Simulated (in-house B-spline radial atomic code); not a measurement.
## The hassium ion Hs³⁺: [Rn] 5f14 6d3 7s1 10p1 (an excited or competing configuration)

Method: Dirac-Hartree-Fock, average of configuration, Fermi nucleus of rms radius 5.96664 fm. Calculated with a radial B-spline atomic code at the basis-set limit.

Z_r = [3n² - l(l+1)]/(2<r>); Z_e = n√(-2ε); the last column is Slater's effective charge. Values are occupation-weighted means over j. An effective charge above Z reflects the relativistic contraction of the inner shells.

| shell | electrons | ε (eV) | <r> (bohr) | Z_r | Z_e | Slater |
| --- | --- | --- | --- | --- | --- | --- |
| 1s | 2 | -174530 | 0.01052 | 142.61 | 113.26 | 107.70 |
| 2s | 2 | -35093 | 0.04318 | 138.96 | 101.57 | 103.85 |
| 2p | 6 | -28159 | 0.04235 | 118.05 | 90.99 | 103.85 |
| 3s | 2 | -9435.3 | 0.1138 | 118.61 | 79.00 | 96.75 |
| 3p | 6 | -7523.9 | 0.1207 | 103.57 | 70.55 | 96.75 |
| 3d | 10 | -5837.8 | 0.1134 | 92.61 | 62.14 | 86.85 |
| 4s | 2 | -2718.2 | 0.2446 | 98.11 | 56.54 | 80.25 |
| 4p | 6 | -2080.7 | 0.2678 | 85.89 | 49.47 | 80.25 |
| 4d | 10 | -1454.6 | 0.2802 | 74.94 | 41.36 | 68.85 |
| 4f | 14 | -920.1 | 0.2678 | 67.20 | 32.89 | 57.45 |
| 5s | 2 | -726.94 | 0.4915 | 76.30 | 36.55 | 50.35 |
| 5p | 6 | -512.83 | 0.5563 | 65.61 | 30.70 | 50.35 |
| 5d | 10 | -290.28 | 0.6407 | 53.85 | 23.10 | 36.85 |
| 6s | 2 | -163.62 | 1.033 | 52.25 | 20.81 | 18.35 |
| 6p | 6 | -103.11 | 1.256 | 42.18 | 16.52 | 18.35 |
| 5f | 14 | -98.418 | 0.7962 | 39.56 | 13.45 | 25.45 |
| 6d | 3 | -48.777 | 1.738 | 29.35 | 11.36 | 7.30 |
| 7s | 1 | -44.265 | 2.33 | 31.55 | 12.63 | 6.65 |
| 10p | 1 | -6.0523 | 13.37 | 11.15 | 6.67 | 4.00 |

The least bound orbital is 10p3/2 at -5.915 eV, and it is also the most diffuse (<r> = 13.67 bohr).

Spin-orbit splittings of the orbital energies (j = l + 1/2 above j = l - 1/2 when positive): 2p 8838 eV, 3p 2135 eV, 3d 379.2 eV, 4p 605 eV, 4d 102 eV, 4f 29.16 eV, 5p 165.9 eV, 5d 24.58 eV, 6p 34.06 eV, 5f 4.706 eV, 6d 2.308 eV, 10p 0.4114 eV.

For the 1s electron the small component carries 18.8 % of the norm, the zero-frequency Breit interaction raises the level by 914.8 eV, self-energy by 702.7 eV, and vacuum polarisation lowers it by 229.6 eV.

Cost: the run behind this needed 2.2 s of wall time on one thread (processor not recorded).
